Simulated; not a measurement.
Values are calculated unless marked as measured or tabulated.
Task: These are the eigenvalues of the occupied orbitals of an atom or ion with whole-number occupations (eV). Level of theory: Dirac Kohn-Sham, PBE, spin-unpolarised, spherical densities, finite nucleus; Fermi nuclear charge, rms radius of each element as measured or else 0.836 A^(1/3) + 0.57 fm (a radial shooting solver on a logarithmic mesh with Libxc functionals).

| orbital | eigenvalue |
|---|---|
| 1s1/2 | -135130.5 |
| 2s1/2 | -25883.02 |
| 2p1/2 | -25049.61 |
| 2p3/2 | -19784.05 |
| 3s1/2 | -6682.292 |
| 3p1/2 | -6293.611 |
| 3p3/2 | -5060.416 |
| 3d3/2 | -4445.117 |
| 3d5/2 | -4204.540 |
| 4s1/2 | -1781.607 |
| 4p1/2 | -1601.352 |
| 4p3/2 | -1269.637 |
| 4d3/2 | -983.6083 |
| 4d5/2 | -924.0638 |
| 4f5/2 | -547.3653 |
| 4f7/2 | -531.0423 |
| 5s1/2 | -424.6108 |
| 5p1/2 | -350.9309 |
| 5p3/2 | -266.3219 |
| 5d3/2 | -157.8004 |
| 5d5/2 | -145.0830 |
| 6s1/2 | -75.3349 |
| 6p1/2 | -52.4604 |
| 6p3/2 | -37.5119 |
| 5f5/2 | -26.3074 |
| 5f7/2 | -24.4045 |
| 7s1/2 | -12.5005 |
| 6d3/2 | -12.2633 |
| 7p1/2 | -8.0726 |

Which element is it, and in what charge state? The configuration may be excited. Open shells, if any, fill j = l - 1/2 first.

Result: Z = 98, californium, charge +1: Cf+ in [Rn] 5f7 6d2 7s1 7p1. The list shows which subshells hold electrons but not how many an open one holds; the 1s level, -4966 hartree, gives Z - s = 99.7 by -(Z - s)^2/2, which with screening and relativity narrows Z to a few neighbours, and the depths of the outer levels then fix element, charge and occupations together.

The calculation behind this needed 0.3 s of wall time on one thread (processor not recorded).
